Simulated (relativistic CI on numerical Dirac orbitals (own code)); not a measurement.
Slater and spin-orbit integrals, Hs⁵⁷⁺

These numbers are calculated, not measured: Dirac-Coulomb-Breit CI, orbitals from a KLI potential per configuration, QED by a radiative potential, unscaled Slater integrals (own radial code, finite nucleus).

Slater integrals F^k, G^k are unscaled and averaged over j, outside the closed core [Ar] 3d10 4p6 4d10; ζ comes from projecting the Hamiltonian with its Breit term on Σ l·s of the shell.

- 4s²4f⁵: F^2(4f,4f) = 446170, F^4(4f,4f) = 293120, F^6(4f,4f) = 215130, ζ(4f) = 81964 cm⁻¹; <r>(4f) = 0.2393, <r^2>(4f) = 0.06492 (bohr units).
- 4s²4f⁴5s: F^2(4f,4f) = 448490, F^4(4f,4f) = 294730, F^6(4f,4f) = 216340, ζ(4f) = 82967, G^3(4f,5s) = 60759 cm⁻¹; <r>(4f) = 0.2383, <r^2>(4f) = 0.06433, <r>(5s) = 0.4173, <r^2>(5s) = 0.1949 (bohr units).
- 4s²4f⁴5p: F^2(4f,4f) = 448710, F^4(4f,4f) = 294890, F^6(4f,4f) = 216470, ζ(4f) = 83081, F^2(4f,5p) = 183860, G^2(4f,5p) = 51569, G^4(4f,5p) = 50382, ζ(5p) = 1.4334e+06 cm⁻¹; <r>(4f) = 0.2382, <r^2>(4f) = 0.06427, <r>(5p) = 0.4485, <r^2>(5p) = 0.2264 (bohr units).

Averages of the first 8 configurations, taken without configuration mixing, which lowers the lowest level and can move excited configurations by several eV; other configurations of the list can lie among them:

```json
{"Configuration": "4s²4f⁵", "Parity": "odd", "States": "2002", "Average energy above the lowest level (eV)": "113.5"}
{"Configuration": "4s²4f⁴5s", "Parity": "even", "States": "2002", "Average energy above the lowest level (eV)": "724.3"}
{"Configuration": "4s²4f⁴5p", "Parity": "odd", "States": "6006", "Average energy above the lowest level (eV)": "1008.2"}
{"Configuration": "4s²4f³5s²", "Parity": "odd", "States": "364", "Average energy above the lowest level (eV)": "1353.9"}
{"Configuration": "4s4f⁶", "Parity": "even", "States": "6006", "Average energy above the lowest level (eV)": "1903.5"}
{"Configuration": "4s²4f³5s5p", "Parity": "even", "States": "4368", "Average energy above the lowest level (eV)": "1633.2"}
{"Configuration": "4s²4f³5p²", "Parity": "odd", "States": "5460", "Average energy above the lowest level (eV)": "1922.4"}
{"Configuration": "4s²4f⁴6s", "Parity": "even", "States": "2002", "Average energy above the lowest level (eV)": "1760.0"}
```

Timing: the run behind this took 1.2 s (wall time) on one thread (processor not recorded).
